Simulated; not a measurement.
The numbers below are computed, except where a source is named.
Q: Ionisation of Po, [Hg] 6p4, to Po+, [Hg] 6p3, under several functionals. Scalar-relativistic Kohn-Sham, spin-polarised, spherical densities, point nucleus; open shells are filled with parallel spins first (spin-orbit coupling, left out, can overturn this in heavy ions); a radial shooting solver on a logarithmic mesh with Libxc functionals. The NIST Atomic Spectra Database gives 8.418 eV (measured). Rank these functionals by the error of their Delta-SCF ionisation energy: BLYP; PBE; LDA (Slater exchange, Perdew-Wang correlation); B86b exchange with PBE correlation; LDA (Slater exchange, Perdew-Zunger correlation); RPBE; AM05.

A: From best to worst: BLYP 8.321 eV (-0.097); B86b exchange with PBE correlation 8.242 eV (-0.176); LDA (Slater exchange, Perdew-Wang correlation) 8.619 eV (+0.201); PBE 8.217 eV (-0.201); LDA (Slater exchange, Perdew-Zunger correlation) 8.665 eV (+0.247); AM05 8.164 eV (-0.254); RPBE 8.083 eV (-0.335). Open shells are spherical and high-spin; term and fine-structure splittings are not resolved. Spin-orbit splitting is averaged out at the scalar-relativistic level.

Run times: 14 timed runs behind this needed 0.37 to 0.49 s of wall time each (median 0.41 s), on one thread (processor not recorded).
